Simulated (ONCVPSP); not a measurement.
## How hard is this U (Z = 92) ONCV potential?

ONCVPSP 4.0.1 input, shortened (lines: element, Z, core and valence counts, functional; n l f; lmax; l rc ep ncon nbas qcut; lloc lpopt rc5 dvloc0; l nproj debl; icmod fcfact rcfact), LDA (Perdew-Wang 92), scalar-relativistic:

```
  U 92.00   13    5  -001012      upf
    1    0    2.00
    2    0    2.00
    2    1    6.00
    3    0    2.00
    3    1    6.00
    3    2   10.00
    4    0    2.00
    4    1    6.00
    4    2   10.00
    4    3   14.00
    5    0    2.00
    5    1    6.00
    5    2   10.00
    5    3    3.00
    6    0    2.00
    6    1    6.00
    6    2    1.00
    7    0    1.00
    3
    0    2.25    0.00    4    8    5.70
    1    2.25    0.00    4    7    5.50
    2    3.05    0.00    4    9    3.50
    3    1.35    0.00    5    8    8.80
    4    5    1.10    3.00
    0    2    1.20
    1    2    1.40
    2    1    0.30
    3    2    2.00
    3    1.20    1.45
```

Question: For each optimised wave give the share of its norm inside rc, the residual kinetic energy above qcut (Ha) and the cutoffs (Ha) for errors of 10, 1, 0.1 and 0.01 mHa per electron.

Answer:

| wave | norm inside rc | residual KE | 10 mHa | 1 mHa | 0.1 mHa | 0.01 mHa |
| --- | --- | --- | --- | --- | --- | --- |
| 6s | 0.941 | 1.3e-06 | 8.7 | 11.3 | 13.2 | 14.8 |
| 7s | 0.081 | 1.9e-06 | 7.5 | 10.7 | 13.1 | 15.0 |
| 6p | 0.791 | 1.5e-05 | 7.9 | 11.1 | 13.4 | 17.7 |
| p projector 2 | 0.060 | 1.7e-05 | 4.2 | 10.6 | 13.3 | 17.2 |
| 6d | 0.598 | 3.4e-05 | 3.4 | 4.6 | 5.6 | 8.9 |
| 5f | 0.519 | 1.2e-02 | 39.8 | 113.8 | 137.8 | 152.0 |
| f projector 2 | 0.066 | 5.4e-03 | 36.0 | 45.9 | 79.7 | 127.1 |

The occupied waves need 114 Ha and 138 Ha for 1 and 0.1 mHa. Note: ghosts flagged at negative energy: s at -250.4 eV, p at -37.6 eV, d at -8.3 eV; no localised positive-energy state flagged. A true bound ghost makes a file unfit for plane-wave use. 4 of 4 tests not solved or not reliable.

Cost: the ONCVPSP run behind this needed 4.2 s on one thread (processor not recorded).
